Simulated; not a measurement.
## Reading a saddle point

A first-order saddle point of BHBrOF, singlet, PBE0-D4/def2-TZVP, with one imaginary mode of 960i cm⁻¹:

```
atom    x (Å)    y (Å)    z (Å)
  B1  -0.4263   0.4722   0.3325
 Br2   1.2464  -1.3455  -0.0412
  O3  -0.6018   0.6155  -0.8934
  H4   0.3579  -0.4230  -0.9843
  F5  -0.5763   0.6808   1.5863
```

Program: an electronic-structure code. Basis: def2-TZVPP and def2-QZVPP. Cores are frozen in the correlated methods. Filled d shells of the heavier atoms are correlated. The def2 sets are not built for correlating such inner shells, so the correlated values are less sure here. Extrapolation: Hartree–Fock as exp(−7.88 √X), correlation as X^−2.97.

Q: Which contacts change along the imaginary mode, and what lies on either side? (A judgement: the text doesn't fix the answer.)

A: Computed: The step is BHBrOF ([OH][B]([F])[Br]) → BOF + HBr, with the molecules in contact on both sides. Shortening one way: Br2–H4; lengthening the same way: B1–Br2, O3–H4.
```
  pair  one side (Å)  saddle (Å)  other side (Å)
Br2–H4          2.86        1.59            1.43
B1–Br2          1.93        2.50            4.46
 O3–H4          0.96        1.42            1.96
```

Q: Which side is lower, and how far does the saddle lie above each? (Judge from chemistry; the value comes from the calculation.)

A: The calculation gives: The side with B1–Br2, O3–H4 short is lower by 167.5 kJ/mol; the saddle lies 228.5 kJ/mol above it and 61.0 kJ/mol above the other (CCSD(T) at an estimated basis limit (MP2 extrapolated from triple and quadruple zeta, plus CCSD(T) − MP2 in triple zeta); electronic energies).

T1 diagnostic: at most 0.013.

Labels in which every atom is bracketed show which atoms are joined, not bond orders.

For scale, one of the runs: CCSD(T)/def2-TZVPP, 155 basis functions, launched by `dft run in.yaml --threads 2 --pin off --events-out ev --progress --plain --max-ram 4352MiB`. Time: 45 s of wall clock on 2 CPU threads of an Arm Neoverse V2; the host was shared. Peak host memory: 1.2 GiB.
